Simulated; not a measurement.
A relaxation, step by step

CH₆BF₂N, singlet, PBE0-D4/def2-TZVP. Settings:

```yaml
hamiltonian: {xc: pbe0, dispersion: d4}
relax: {f_tol: 0.005, max_steps: 200}
```

Start, a step off a saddle point along its unstable mode:

| atom | x (Å) | y (Å) | z (Å) |
| --- | --- | --- | --- |
| B1 | 0.8093 | -0.2754 | 0.0260 |
| C2 | -1.1226 | -0.2621 | -0.6303 |
| F3 | 1.4312 | -0.0384 | -1.1575 |
| F4 | 0.8631 | -1.5526 | 0.4840 |
| H5 | -0.5772 | 0.3187 | 0.0944 |
| N6 | 0.7346 | 0.8090 | 1.0005 |
| H7 | -1.4508 | 0.5290 | -1.2896 |
| H8 | -1.8988 | -0.6651 | 0.0048 |
| H9 | -0.7686 | -1.0903 | -1.2717 |
| H10 | 1.1979 | 1.6684 | 0.7682 |
| H11 | 0.7817 | 0.5588 | 1.9712 |

| step | energy less the last (meV) | largest force component (eV/Å) |
| --- | --- | --- |
| 1 | 1700.0 | 1.830 |
| 2 | 1153.2 | 2.164 |
| 3 | 564.9 | 1.039 |
| 4 | 212.8 | 0.651 |
| 5 | 88.0 | 0.519 |
| 6 (rejected trial) | 115.4 | 1.475 |
| 7 | 36.2 | 0.138 |
| 8 | 13.6 | 0.212 |
| 9 | 3.7 | 0.124 |
| 10 (rejected trial) | 5.7 | 0.308 |
| 11 | 1.3 | 0.040 |
| 12 | 0.3 | 0.014 |
| 13 | 0.1 | 0.004 |
| 14 | 0.0 | 0.004 |
| 15 | 0.0 | 0.003 |
| 16 | 0.0 | 0.004 |

Step 3, positions (Å) and forces (eV/Å):

```json
{"atom": "B1", "x": "1.005", "y": "-0.207", "z": "0.157", "Fx": "1.039", "Fy": "0.051", "Fz": "0.407"}
{"atom": "C2", "x": "-1.340", "y": "-0.323", "z": "-0.761", "Fx": "-0.242", "Fy": "0.580", "Fz": "0.452"}
{"atom": "F3", "x": "1.422", "y": "0.024", "z": "-1.108", "Fx": "-0.217", "Fy": "-0.079", "Fz": "0.842"}
{"atom": "F4", "x": "0.852", "y": "-1.495", "z": "0.539", "Fx": "0.131", "Fy": "0.848", "Fz": "-0.162"}
{"atom": "H5", "x": "-0.727", "y": "0.259", "z": "-0.013", "Fx": "-0.992", "Fy": "-0.545", "Fz": "-0.846"}
{"atom": "N6", "x": "0.974", "y": "0.857", "z": "1.128", "Fx": "0.537", "Fy": "-0.881", "Fz": "-0.626"}
{"atom": "H7", "x": "-1.721", "y": "0.418", "z": "-1.473", "Fx": "0.009", "Fy": "-0.209", "Fz": "0.059"}
{"atom": "H8", "x": "-2.165", "y": "-0.764", "z": "-0.191", "Fx": "0.096", "Fy": "0.024", "Fz": "-0.194"}
{"atom": "H9", "x": "-0.784", "y": "-1.101", "z": "-1.287", "Fx": "-0.103", "Fy": "0.189", "Fz": "0.138"}
{"atom": "H10", "x": "1.449", "y": "1.718", "z": "0.906", "Fx": "-0.140", "Fy": "-0.021", "Fz": "0.000"}
{"atom": "H11", "x": "1.034", "y": "0.613", "z": "2.104", "Fx": "-0.117", "Fy": "0.043", "Fz": "-0.070"}
```

Step 7, positions (Å) and forces (eV/Å):

```csv
atom,x,y,z,Fx,Fy,Fz
B1,1.314,-0.189,0.280,0.012,-0.058,-0.049
C2,-1.615,-0.338,-0.871,0.011,0.026,0.028
F3,1.591,0.052,-0.999,0.050,0.006,0.081
F4,1.030,-1.444,0.622,0.070,0.060,0.021
H5,-1.100,0.273,-0.128,-0.072,0.017,-0.009
N6,1.320,0.835,1.227,0.138,-0.032,0.018
H7,-1.996,0.312,-1.657,-0.042,-0.014,-0.023
H8,-2.437,-0.862,-0.385,-0.040,-0.010,-0.027
H9,-0.921,-1.060,-1.297,-0.034,0.005,-0.007
H10,1.615,1.767,1.000,-0.054,-0.019,0.003
H11,1.198,0.654,2.207,-0.040,0.018,-0.036
```

Step 13, positions (Å) and forces (eV/Å):

```csv
atom,x,y,z,Fx,Fy,Fz
B1,1.518,-0.221,0.321,0.001,-0.004,-0.004
C2,-1.773,-0.312,-0.901,0.000,0.002,0.002
F3,1.847,0.013,-0.946,0.001,0.000,0.002
F4,1.286,-1.482,0.675,0.002,0.002,0.001
H5,-1.371,0.360,-0.142,0.000,0.000,0.000
N6,1.426,0.816,1.246,0.002,0.001,0.002
H7,-2.148,0.275,-1.740,-0.001,0.001,-0.002
H8,-2.587,-0.895,-0.471,-0.002,-0.001,0.000
H9,-0.990,-0.984,-1.250,0.001,-0.001,0.000
H10,1.604,1.772,1.000,-0.002,0.000,-0.001
H11,1.186,0.658,2.208,-0.002,0.000,-0.001
```

Last step (16):

```csv
atom,x (Å),y (Å),z (Å)
B1,1.5345,-0.2283,0.3204
C2,-1.7762,-0.3049,-0.8959
F3,1.8765,0.0043,-0.9431
F4,1.3158,-1.4903,0.6771
H5,-1.3713,0.3654,-0.1374
N6,1.4145,0.8119,1.2385
H7,-2.1509,0.2821,-1.7339
H8,-2.5901,-0.8878,-0.4656
H9,-0.9950,-0.9785,-1.2468
H10,1.5799,1.7699,0.9897
H11,1.1621,0.6561,2.1971
```

The run took about 110 s on 4 CPU threads of an AMD EPYC (shared host).
